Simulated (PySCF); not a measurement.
# Radial density of At (astatine, neutral)

B3LYP, [Xe] 4f14 5d10 6s2 6p5, 2P determinant. Calculation: PySCF 2.14, in def2-QZVPPD with the def2 core potential (60 electrons); scalar relativity through the core potential. This is the valence pseudo-density: the core potential removes the inner electrons and smooths the orbitals near the nucleus.

```
r (bohr)  4πr²ρ (e/bohr)  4πr²(ρα − ρβ)
 0.00475       1.162e-05         0.0000
 0.00799       2.861e-05         0.0000
  0.0134       6.146e-05         0.0000
  0.0226       0.0001158         0.0000
  0.0380       0.0001808         0.0000
  0.0640       0.0003185         0.0000
   0.108        0.001292         0.0000
   0.181         0.01280         0.0001
   0.304          0.2833         0.0020
   0.512           7.163         0.0497
   0.861           24.16         0.0459
    1.45           9.054         0.1987
    2.44           3.337         0.4895
    4.10          0.5501         0.0900
    6.89         0.01375         0.0013
    11.6       1.780e-05         0.0000
```

Energies and moments cover only the electrons outside the core potential. Spin-orbit coupling, absent here, splits the open shell strongly.
